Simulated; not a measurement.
Input:

Input:
```yaml
crystal:
  periodic: [false, false, false]
  atoms:
    - {symbol: Cl, position_ang: [-1.70571548, -0.80820259, 0.05326202]}
    - {symbol: Si, position_ang: [0.00892153, 0.08474236, 0.01425823]}
    - {symbol: Cl, position_ang: [1.71919540, -0.81429877, -0.05512292]}
    - {symbol: H, position_ang: [0.01093494, 1.53206989, -0.02522637]}
basis:
  gaussian:
    orbitals: def2-TZVP
hamiltonian:
  xc: b3lyp
  dispersion: d3bj
total_charge: 1
relax: {f_tol: 0.002, max_steps: 150}
```

Which total energy does the run end on?

-1210.34906 Eh (B3LYP-D3(BJ)/def2-TZVP). The basis has 117 functions.
